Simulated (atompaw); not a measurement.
**Building the PAW (atompaw) potential for Ru (PBEsol, scalar-relativistic).**

The input file (atompaw 4.2.0.5):

```
Ru 44
GGA-PBESOL scalarrelativistic loggrid 1500 logderivrange -2 5 176
5 5 4 0 0 0
5 0 0
5 1 1
4 2 7
0 0 0
c
c
c
c
v
c
c
c
v
c
v
2
3.00 2.35 2.30 1.85
y
1.35
n
y
1.15
n
y
3.65
n
bloechl besselshape
bessel
PWSCFOUT
UPFDX 0.0125d0 UPFXMIN -7.d0 UPFZMESH 44.d0
END
```

Command:

```bash
atompaw < Ru.input > Ru.log
```

The program printed (summary file):

```
[... start of the log left out ...]

 Exchange-correlation type: GGA, Perdew-Burke-Ernzerhof modified (PBEsol)

 Radial integration grid is logarithmic
 r0 =   1.9588811E-04 h =   8.6190767E-03   n =      1500 rmax =   8.0000000E+01

 Scalar relativistic calculation

 SCatom converged in   5 iterations
   nz     =  44.00
   delta  =       2.907252697687E-16

 Valence Electron Orbital energies:
  n  l      occupancy      energy
   5  0      0.0000000E+00 -3.9333481E-01
   5  1      1.0000000E+00 -1.2632636E-01
   4  2      7.0000000E+00 -4.9829378E-01

 Total energy
   Total                    :    -9056.60875802305964
   Valence                  :     -284.18988181421156

 PAW parameters:
       lmax =            2
         rc =    3.0244073570645660
        irc =         1120
   rc_shape =    2.3554776710763057
    rc_vloc =    2.3152182051012464
    rc_core =    1.8503719849694320

iter nodes cp cpmin cpmax 999 1 7.6664491E+00 -1.0000000E+02 8.4851504E+00
iter nodes del 999 1 7.3779423468444003
bsolv iter cp 1000 8.1474892917288191
iter nodes cp cpmin cpmax 1000 1 8.1474893E+00 -1.0000000E+02 8.4851504E+00
iter nodes del 1000 1 4.2032838248207121
terminating projector 1000
```

The run stopped because the iteration for the Blöchl projector did not settle.

The run took about 3 s on one core of a shared server CPU.
